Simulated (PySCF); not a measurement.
CH4S2Zn. Atoms are numbered in the order given.

```xyz
8

Zn    -0.1717     0.2064     0.2593
S     -1.6977     1.7504     0.4238
H     -2.6949     0.8412     0.5204
S      1.3587    -1.3268     0.0961
C      1.4595    -1.5136    -1.7215
H      0.5114    -1.8566    -2.1585
H      2.2203    -2.2832    -1.9135
H      1.7800    -0.5873    -2.2179
```

Geometry: PBE0-D3(BJ)/def2-SVP. Other conformers were not sampled.

Calculation: PySCF with PBE/def2-TZVP.

Atomic charges (e):

```tsv
atom	Löwdin	Mulliken	meta-Löwdin	IAO
Zn1	-0.17	0.28	1.04	1.17
S2	0.02	-0.32	-0.64	-0.70
H3	0.07	[?]	0.11	0.10
S4	0.26	[?]	-0.50	-0.55
C5	-0.52	-0.34	-0.40	-0.51
H6	0.11	[?]	0.13	0.16
H7	0.12	[?]	0.14	0.17
H8	0.11	[?]	0.13	0.16
```

Complete the blanks. (Estimate from the structure and the level; the computed values follow.)


- H3, Mulliken: 0.16
- S4, Mulliken: -0.21
- H6, Mulliken: 0.14
- H7, Mulliken: 0.14
- H8, Mulliken: 0.15
